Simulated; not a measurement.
A set of 12 reactions (atomization), with CCSD(T)/CBS values in kJ/mol:

```
                                                        reaction       ΔE
                    `NC(O)O[SiH3]` → C• + 7 H• + N• + 2 O• + Si•   4309.7
                                `C=C=C(C)Cl` → 4 C• + Cl• + 5 H•   4085.0
                    `CC(=O)OBCl` → B• + 2 C• + Cl• + 4 H• + 2 O•   4230.6
                          `CC(N)BF` → B• + 2 C• + F• + 7 H• + N•   4636.1
           `C=[CH][AlH][SiH2]Cl` → Al• + 2 C• + Cl• + 6 H• + Si•   3736.7
                               `FC1CCO1` → 3 C• + F• + 5 H• + O•   4042.2
`CC(C)(C)[N]([GeH3])[Si](C)(C)C` → 7 C• + Ge• + 21 H• + N• + Si•  11682.9
       `O[SiH](F)N[Si](O)(F)F` → 3 F• + 4 H• + N• + 2 O• + 2 Si•   5153.4
                        `C1CC[C@H]2CCCC[C@H]2C1` → 10 C• + 18 H•  11761.7
                  `CC1=C([SiH3])[Se]1` → 3 C• + 6 H• + Se• + Si•   4007.6
                 `NC(S)O[SiH3]` → C• + 7 H• + N• + O• + S• + Si•   4093.9
                    `[NH2][Cd][SH]` → Cd (atom) + 3 H• + N• + S•   1527.6
```

Calculated with an electronic-structure code (gas phase, PBE0-D4/def2-TZVP geometries, no zero-point term in ΔE). CCSD(T)/CBS is the MP2 limit (def2-TZVPP, def2-QZVPP) plus CCSD(T) − MP2 in def2-TZVPP, frozen cores. This one scheme is used for every species, atoms too. DFT in def2-TZVPP. B3LYP here is the variant with VWN-RPA as its local correlation; programs differ in this. No spin–orbit coupling; open shells (•) take unrestricted orbitals. Spin–orbit coupling would lower the free atoms: a little for Al, B, C, Cl, F, O, S, Si; clearly for Ge, Se. Elements past krypton have def2 core potentials. Bonds to Cd, Ge, Se are less sure, by a few kJ/mol each and by 10 to 20 or more in all where they break to atoms, as the def2 sets lack core-valence functions. Scalar relativity is left out up to krypton. Each species was taken in one conformer, which may not be the lowest.

Q: Give the mean, mean absolute and largest difference (level minus CCSD(T)/CBS, kJ/mol) for: r2SCAN-D4, B3LYP-D4, ωB97X-V, ωB97M-V, PBE, r2SCAN, PBE0, CCSD(T)/def2-TZVPP, HF/def2-QZVPP, MP2/def2-QZVPP, SCS-MP2/def2-QZVPP, HF/CBS(def2), MP2/CBS(def2), CCSD/CBS(def2). (Best estimate.)

A: the program gave:
```csv
level,mean,mean absolute,largest
r2SCAN-D4,10.0,22.0,52.3
B3LYP-D4,-8.3,16.4,-76.5
ωB97X-V,14.4,18.9,35.9
ωB97M-V,15.9,20.1,43.4
PBE,69.5,72.8,177.0
r2SCAN,1.3,21.7,-48.4
PBE0,-13.6,45.6,-142.1
CCSD(T)/def2-TZVPP,-134.3,134.3,-247.3
HF/def2-QZVPP,-1420.1,1420.1,-2957.5
MP2/def2-QZVPP,33.8,40.8,122.1
SCS-MP2/def2-QZVPP,14.4,18.0,56.4
HF/CBS(def2),-1418.9,1418.9,-2955.8
MP2/CBS(def2),88.4,88.4,190.4
CCSD/CBS(def2),-78.7,78.7,-149.9
```

The largest T1 diagnostic in the set is 0.018, for Al• (customary mark 0.045).

CCSD(T)/CBS is a level of theory with its own doubt, and the functionals carry their triple-zeta basis error, so these figures describe this set and don't rank the functionals.

Wall-clock times of runs on species here (6 to 31 atoms): PBE0-D4/def2-TZVPP single point (12 runs), 1.2 to 6.5 s each on 2 to 11 threads, plus one NVIDIA H100 GPU for 3 of the runs; B3LYP-D4/def2-TZVPP single point (12 runs), 1.6 to 14 s each on 2 to 11 threads, plus one NVIDIA H100 GPU for 3 of the runs; B97M-V/def2-TZVPP single point (5 runs), 4.3 to 13 s each on 4 to 11 threads, plus one NVIDIA H100 GPU for one of the runs; wB97M-V/def2-TZVPP single point (12 runs), 3.6 to 23 s each on 2 to 11 threads, plus one NVIDIA H100 GPU for 3 of the runs; PBE0-D4/def2-TZVP relaxation (12 runs), 12 s to 1.9 min each on 2 to 11 threads, plus one NVIDIA H100 GPU for 3 of the runs; CCSD(T)/def2-TZVPP single point (12 runs), 8 s to 6.1 min each on 2 to 11 threads, plus one NVIDIA H100 GPU for 3 of the runs. They ran on various AMD EPYC, Arm Neoverse and Intel Xeon processors. The hosts and some GPUs were shared, and the program was a development build.
